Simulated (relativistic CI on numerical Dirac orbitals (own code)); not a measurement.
# Sensitivity of the levels of Hs⁶⁷⁺ to α and to the nuclear radius

Method of calculation: Dirac-Coulomb-Breit CI, separate exchange-only KLI orbitals for each configuration, derivatives by finite differences, unscaled Slater integrals, QED left out (own radial code, finite nucleus).

Configuration list (outside the closed core [Ar] 3d10): 4s²4p⁶4d⁵, 4s²4p⁶4d⁴4f, 4s²4p⁴4d⁷, 4s4p⁶4d⁶, 4p⁶4d⁷, 4s²4p⁶4d⁴5s, 4s²4p⁶4d³5s², 4p⁶4d⁵5s². Levels of other configurations are missing.

With x = (α/α₀)² − 1 an excitation energy changes as ω = ω₀ + qx; K = 2q/ω₀ is the relative enhancement. Terms are leading LS components, so labels can repeat. The field-shift factor is F = δν/δ⟨r²⟩ for the transition from the lowest level.

Lowest level 4s²4p⁶4d⁵ ²D5/2.

| Level | ω₀ (cm⁻¹) | q (cm⁻¹) | K | F (GHz/fm²) |
| --- | --- | --- | --- | --- |
| 4s²4p⁶4d⁵ ⁶S5/2 | 977030 | 1.103e+06 | 2.26 | 238 |
| 4s²4p⁶4d⁵ ⁴G7/2 | 1039988 | 1.097e+06 | 2.11 | 238 |
| 4s²4p⁶4d⁵ ⁴D3/2 | 1048101 | 1.102e+06 | 2.1 | 235 |
| 4s²4p⁶4d⁵ ²H11/2 | 1053456 | 1.09e+06 | 2.07 | 245 |
| 4s²4p⁶4d⁵ ²G9/2 | 1083201 | 1.097e+06 | 2.03 | 241 |
| 4s²4p⁶4d⁵ ²D5/2 | 1103856 | 1.102e+06 | 2 | 239 |
| 4s²4p⁶4d⁵ ²F7/2 | 1125703 | 1.1e+06 | 1.95 | 238 |
| 4s²4p⁶4d⁵ ²S1/2 | 1132062 | 1.114e+06 | 1.97 | 235 |
| 4s²4p⁶4d⁵ ²D3/2 | 1230138 | 1.114e+06 | 1.81 | 247 |
| 4s²4p⁶4d⁵ ⁶S5/2 | 2005818 | 2.203e+06 | 2.2 | 470 |
| 4s²4p⁶4d⁵ ⁴D7/2 | 2060297 | 2.202e+06 | 2.14 | 471 |
| 4s²4p⁶4d⁵ ⁴G11/2 | 2068186 | 2.194e+06 | 2.12 | 480 |
| 4s²4p⁶4d⁵ ⁴G9/2 | 2076076 | 2.198e+06 | 2.12 | 474 |

At this charge energies of transitions that change n are usually good to better than 1 %, and those within a shell (Δn = 0) to a few per cent.
